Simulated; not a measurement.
**Nudged elastic band run: FGaH$_{5}$NO$_{2}$**

input.yaml

```yaml
crystal:
  periodic: [false, false, false]
  atoms:
    - { symbol: Ga, position_ang: [0.21568, 0.459435, -0.057632] }
    - { symbol: O, position_ang: [-0.030171, -0.302054, 1.922143] }
    - { symbol: H, position_ang: [-0.944327, -0.557159, 1.618595] }
    - { symbol: "N", position_ang: [1.786246, -0.09091, -0.835925] }
    - { symbol: H, position_ang: [2.442256, 0.665939, -1.052258] }
    - { symbol: H, position_ang: [1.671434, -0.674495, -1.669894] }
    - { symbol: O, position_ang: [-1.414158, -0.37345, -0.282948] }
    - { symbol: H, position_ang: [-2.086625, 0.215799, -0.670213] }
    - { symbol: F, position_ang: [0.083814, 2.12901, 0.598522] }
    - { symbol: H, position_ang: [-0.16235, 0.554185, 2.383409] }
basis:
  gaussian: { orbitals: def2-SVP }
hamiltonian:
  xc: pbe
neb:
  order_check: false
  images: 9
  f_tol: 0.05
  max_iterations: 60
  final_atoms:
    - { symbol: Ga, position_ang: [0.14553998, 0.521172, -0.05880505] }
    - { symbol: O, position_ang: [0.02496293, -0.30107269, 1.92245863] }
    - { symbol: H, position_ang: [-0.91526081, -0.5652992, 1.77801615] }
    - { symbol: "N", position_ang: [1.53640288, 0.16530107, -1.20666575] }
    - { symbol: H, position_ang: [1.69272449, -0.82644598, -1.4127533] }
    - { symbol: H, position_ang: [2.43055238, 0.59124958, -0.94153082] }
    - { symbol: O, position_ang: [-1.52817404, -0.19496894, -0.18980449] }
    - { symbol: H, position_ang: [-1.97269016, -0.07584583, -1.04605276] }
    - { symbol: F, position_ang: [0.184007, 2.1124984, 0.79148783] }
    - { symbol: H, position_ang: [-0.03626565, 0.59971158, 2.31744857] }
  initial_path:
    images:
      - { positions_ang: [[0.21568, 0.459435, -0.057632], [-0.030171, -0.302054, 1.922143], [-0.944327, -0.557159, 1.618595], [1.786246, -0.09091, -0.835925], [2.442256, 0.665939, -1.052258], [1.671434, -0.674495, -1.669894], [-1.414158, -0.37345, -0.282948], [-2.086625, 0.215799, -0.670213], [0.083814, 2.12901, 0.598522], [-0.16235, 0.554185, 2.383409]] }
      - { positions_ang: [[0.16967658, 0.37799079, -0.05260304], [-0.03113632, -0.30831463, 1.95219241], [-0.94903653, -0.56458627, 1.76650794], [1.76111079, -0.05529904, -0.86689016], [2.36421073, 0.37156667, -1.1231068], [1.77493453, -0.33971541, -1.55617509], [-1.4414081, -0.23029551, -0.40722977], [-2.09538161, 0.07609143, -0.70601147], [0.11219823, 2.06107814, 0.66465762], [-0.1033693, 0.63778383, 2.28245736]] }
      - { positions_ang: [[0.12367316, 0.29654657, -0.04757408], [-0.03210164, -0.31457525, 1.98224181], [-0.95374606, -0.57201354, 1.91442088], [1.73597558, -0.01968809, -0.89785532], [2.28616546, 0.07719434, -1.1939556], [1.87843506, -0.00493582, -1.44245618], [-1.4686582, -0.08714103, -0.53151154], [-2.10413821, -0.06361614, -0.74180993], [0.14058246, 1.99314628, 0.73079324], [-0.0443886, 0.72138266, 2.18150572]] }
      - { positions_ang: [[0.07766974, 0.21510236, -0.04254512], [-0.03306697, -0.32083588, 2.01229122], [-0.95845559, -0.5794408, 2.06233382], [1.71084037, 0.01592287, -0.92882048], [2.20812019, -0.217178, -1.26480439], [1.98193559, 0.32984377, -1.32873727], [-1.49590831, 0.05601346, -0.65579331], [-2.11289482, -0.2033237, -0.7776084], [0.16896669, 1.92521443, 0.79692886], [0.0145921, 0.8049815, 2.08055407]] }
      - { positions_ang: [[0.03166632, 0.13365815, -0.03751615], [-0.03403229, -0.3270965, 2.04234062], [-0.96316512, -0.58686807, 2.21024675], [1.68570516, 0.05153383, -0.95978564], [2.13007492, -0.51155033, -1.33565319], [2.08543612, 0.66462336, -1.21501836], [-1.52315841, 0.19916794, -0.78007508], [-2.12165143, -0.34303127, -0.81340687], [0.19735092, 1.85728257, 0.86306448], [0.0735728, 0.88858033, 1.97960243]] }
      - { positions_ang: [[-0.0143371, 0.05221393, -0.03248719], [-0.03499761, -0.33335713, 2.07239003], [-0.96787465, -0.59429534, 2.35815969], [1.66056995, 0.08714479, -0.9907508], [2.05202965, -0.80592266, -1.40650199], [2.18893666, 0.99940295, -1.10129945], [-1.55040851, 0.34232243, -0.90435685], [-2.13040804, -0.48273884, -0.84920533], [0.22573515, 1.78935071, 0.9292001], [0.1325535, 0.97217916, 1.87865079]] }
      - { positions_ang: [[0.01763831, 0.14600555, -0.03775076], [-0.0230055, -0.32690024, 2.04240375], [-0.95735188, -0.58849611, 2.24213098], [1.63573654, 0.10277604, -1.03393379], [1.98016862, -0.81002732, -1.40775225], [2.2372598, 0.91777228, -1.06934572], [-1.54596162, 0.23486415, -0.76144638], [-2.09886446, -0.40136024, -0.88857482], [0.21738952, 1.85398025, 0.90165765], [0.09878967, 0.89768564, 1.96641035]] }
      - { positions_ang: [[0.04961373, 0.23979716, -0.04301433], [-0.0110134, -0.32044335, 2.01241747], [-0.94682911, -0.58269688, 2.12610228], [1.61090312, 0.1184073, -1.07711678], [1.90830759, -0.81413199, -1.40900252], [2.28558295, 0.8361416, -1.037392], [-1.54151472, 0.12740588, -0.61853591], [-2.06732088, -0.31998164, -0.9279443], [0.20904389, 1.91860979, 0.8741152], [0.06502584, 0.82319213, 2.0541699]] }
      - { positions_ang: [[0.08158914, 0.33358878, -0.0482779], [0.00097871, -0.31398646, 1.98243119], [-0.93630635, -0.57689766, 2.01007357], [1.58606971, 0.13403856, -1.12029977], [1.83644655, -0.81823665, -1.41025278], [2.33390609, 0.75451093, -1.00543827], [-1.53706783, 0.01994761, -0.47562543], [-2.03577731, -0.23860303, -0.96731379], [0.20069826, 1.98323933, 0.84657274], [0.03126201, 0.74869861, 2.14192946]] }
      - { positions_ang: [[0.11356456, 0.42738039, -0.05354148], [0.01297082, -0.30752957, 1.95244491], [-0.92578358, -0.57109843, 1.89404486], [1.56123629, 0.14966981, -1.16348276], [1.76458552, -0.82234132, -1.41150304], [2.38222924, 0.67288025, -0.97348455], [-1.53262093, -0.08751066, -0.33271496], [-2.00423373, -0.15722443, -1.00668328], [0.19235263, 2.04786886, 0.81903029], [-0.00250182, 0.6742051, 2.22968901]] }
      - { positions_ang: [[0.14553998, 0.521172, -0.05880505], [0.02496293, -0.30107269, 1.92245863], [-0.91526081, -0.5652992, 1.77801615], [1.53640288, 0.16530107, -1.20666575], [1.69272449, -0.82644598, -1.4127533], [2.43055238, 0.59124958, -0.94153082], [-1.52817404, -0.19496894, -0.18980449], [-1.97269016, -0.07584583, -1.04605276], [0.184007, 2.1124984, 0.79148783], [-0.03626565, 0.59971158, 2.31744857]] }
```

Run as:

```bash
$ dft run input.yaml --threads 2 --pin off --max-ram 3072MiB --backend cpu --events-out ev --progress --plain --runs-dir out
```

Output, in part (warnings, iteration lines, the closing report on the highest movable image, with atoms numbered from 0):

```
NEB end point (image 0): max|allowed force component| = 2.202e-2 eV/Å (the criterion of neb.relax_end_points is 1.000e-2)
NEB end point (image 10): max|allowed force component| = 8.523e-3 eV/Å (the criterion of neb.relax_end_points is 1.000e-2)
NEB iter   1: max|band force component| = 1.289e2 eV/Å  barrier→ = 36.2007 eV  barrier← = 36.1996 eV  Δτ_max = 0.2000 Å  (307 SCF iters)
NEB iter   2: max|band force component| = 7.527e1 eV/Å  barrier→ = 21.6456 eV  barrier← = 21.6445 eV  Δτ_max = 0.2000 Å  (298 SCF iters)
NEB iter   3: max|band force component| = 2.072e1 eV/Å  barrier→ = 7.9183 eV  barrier← = 7.9172 eV  Δτ_max = 0.1954 Å  (288 SCF iters)
NEB iter   4: max|band force component| = 1.181e1 eV/Å  barrier→ = 4.6176 eV  barrier← = 4.6165 eV  Δτ_max = 0.1997 Å  (278 SCF iters)
NEB iter   5: max|band force component| = 6.464e0 eV/Å  barrier→ = 2.4546 eV  barrier← = 2.4535 eV  Δτ_max = 0.2000 Å  (290 SCF iters)
NEB iter   6: max|band force component| = 2.713e0 eV/Å  barrier→ = 1.4246 eV  barrier← = 1.4235 eV  Δτ_max = 0.1975 Å  (283 SCF iters)
NEB iter   7: max|band force component| = 3.028e0 eV/Å  barrier→ = 0.8931 eV  barrier← = 0.8921 eV  Δτ_max = 0.2000 Å  (291 SCF iters)
NEB iter   8: max|band force component| = 4.329e0 eV/Å  barrier→ = 0.7531 eV  barrier← = 0.7520 eV  Δτ_max = 0.1000 Å  (272 SCF iters)
NEB iter   9: max|band force component| = 1.823e0 eV/Å  barrier→ = 0.4733 eV  barrier← = 0.4722 eV  Δτ_max = 0.2000 Å  (264 SCF iters)
NEB iter  10: max|band force component| = 1.069e0 eV/Å  barrier→ = 0.3195 eV  barrier← = 0.3184 eV  Δτ_max = 0.1991 Å  (298 SCF iters)
NEB iter  11: max|band force component| = 1.276e0 eV/Å  barrier→ = 0.3035 eV  barrier← = 0.3024 eV  Δτ_max = 0.1062 Å  (285 SCF iters)
NEB iter  12: max|band force component| = 1.927e0 eV/Å  barrier→ = 0.3684 eV  barrier← = 0.3673 eV  Δτ_max = 0.0504 Å  (263 SCF iters)
NEB iter  13: max|band force component| = 5.301e-1 eV/Å  barrier→ = 0.2724 eV  barrier← = 0.2713 eV  CI = image 8  Δτ_max = 0.0998 Å  (256 SCF iters)
NEB iter  14: max|band force component| = 4.642e-1 eV/Å  barrier→ = 0.2514 eV  barrier← = 0.2503 eV  CI = image 8  Δτ_max = 0.1990 Å  (258 SCF iters)
NEB iter  15: max|band force component| = 2.816e-1 eV/Å  barrier→ = 0.2205 eV  barrier← = 0.2194 eV  CI = image 8  Δτ_max = 0.1983 Å  (278 SCF iters)
NEB iter  16: max|band force component| = 3.763e-1 eV/Å  barrier→ = 0.2065 eV  barrier← = 0.2054 eV  CI = image 8  Δτ_max = 0.1008 Å  (266 SCF iters)
NEB iter  17: max|band force component| = 2.030e-1 eV/Å  barrier→ = 0.2098 eV  barrier← = 0.2087 eV  CI = image 8  Δτ_max = 0.0596 Å  (264 SCF iters)
NEB iter  18: max|band force component| = 1.421e-1 eV/Å  barrier→ = 0.2033 eV  barrier← = 0.2022 eV  CI = image 8  Δτ_max = 0.0453 Å  (259 SCF iters)
NEB iter  19: max|band force component| = 8.898e-2 eV/Å  barrier→ = 0.2005 eV  barrier← = 0.1994 eV  CI = image 8  Δτ_max = 0.0995 Å  (260 SCF iters)
NEB iter  20: max|band force component| = 5.138e-2 eV/Å  barrier→ = 0.2024 eV  barrier← = 0.2014 eV  CI = image 8  Δτ_max = 0.0199 Å  (261 SCF iters)
NEB iter  21: max|band force component| = 4.082e-2 eV/Å  barrier→ = 0.2020 eV  barrier← = 0.2009 eV  CI = image 8  Δτ_max = 0.0000 Å  (524 SCF iters)
Total energy: -60733.38365022 eV, -2231.9106825794 hartree
Atom 0 at     0.065910     0.537354    -0.211915 Å, force    -0.008627     0.001989     0.003102 eV/Å
Atom 1 at    -0.002596    -0.323771     1.827950 Å, force    -0.000607     0.006034    -0.002515 eV/Å
Atom 2 at    -0.911665    -0.566755     2.092307 Å, force     0.003742    -0.004083    -0.002444 eV/Å
Atom 3 at     1.619616     0.263074    -1.141119 Å, force     0.006306     0.011577     0.016005 eV/Å
Atom 4 at     1.700301    -0.616397    -1.658509 Å, force    -0.004009    -0.006936     0.000450 eV/Å
Atom 5 at     2.486708     0.440582    -0.625922 Å, force     0.005327    -0.006816    -0.011782 eV/Å
Atom 6 at    -1.575385     0.175062    -0.881006 Å, force     0.006898     0.002449     0.008269 eV/Å
Atom 7 at    -2.035708    -0.526424    -0.388842 Å, force    -0.004369    -0.000679    -0.006256 eV/Å
Atom 8 at     0.154703     1.990569     0.900825 Å, force    -0.007292    -0.005589    -0.001724 eV/Å
Atom 9 at     0.059915     0.653006     2.040030 Å, force     0.002630     0.002055    -0.003105 eV/Å
Dipole moment:    -0.050722    -0.698225     0.525584 e Å
```

The run converged. The profile has 2 maxima (images 3, 8) with wells between them (image 6): this band takes more than one step, which may be the mechanism or a detour left from its start path. A vibrational analysis at the climbing image gives one clearly imaginary mode, 254i cm⁻¹: a first-order saddle point.

Final band:

```json
{"image": "0", "path coordinate (Å)": "0.00", "energy (eV)": "0.000"}
{"image": "1", "path coordinate (Å)": "0.81", "energy (eV)": "0.025"}
{"image": "2", "path coordinate (Å)": "1.62", "energy (eV)": "0.083"}
{"image": "3", "path coordinate (Å)": "2.44", "energy (eV)": "0.121"}
{"image": "4", "path coordinate (Å)": "3.25", "energy (eV)": "0.082"}
{"image": "5", "path coordinate (Å)": "4.06", "energy (eV)": "0.014"}
{"image": "6", "path coordinate (Å)": "4.87", "energy (eV)": "0.012"}
{"image": "7", "path coordinate (Å)": "5.68", "energy (eV)": "0.132"}
{"image": "8", "path coordinate (Å)": "6.49", "energy (eV)": "0.202"}
{"image": "9", "path coordinate (Å)": "7.34", "energy (eV)": "0.068"}
{"image": "10", "path coordinate (Å)": "8.19", "energy (eV)": "0.001"}
```

The run took 6.5 min on 2 threads of Arm Neoverse V1, with other jobs on the host, peak memory 0.15 GiB.
